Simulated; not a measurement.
Re LXXIV, 2 electrons, occupied as 1s1 2p1 (not the ground configuration). Calculated with a radial shooting solver on a logarithmic mesh with Libxc functionals: non-relativistic Kohn-Sham, r2SCAN, spin-polarised, spherical densities, point nucleus; open shells are filled with parallel spins first (spin-orbit coupling, left out, can overturn this in heavy ions); meta-GGA in the generalised Kohn-Sham scheme; relativity is left out, which matters for an element this heavy.

Unscreened Slater integrals over Kohn-Sham orbitals (cm^-1). They are taken over the spin-up orbitals.

F0(2p,2p): 2957600
F2(2p,2p): 1429800
F0(2p,1s): 3958300
G1(2p,1s): 823610
F0(1s,1s): 1.0278e+07

Derived for the open shells (J is the average intra-shell exchange parameter used in DFT+U). 2p: J = F2/5 = 286000 cm^-1.

The run behind this took 0.03 s of wall time on one thread (processor not recorded).
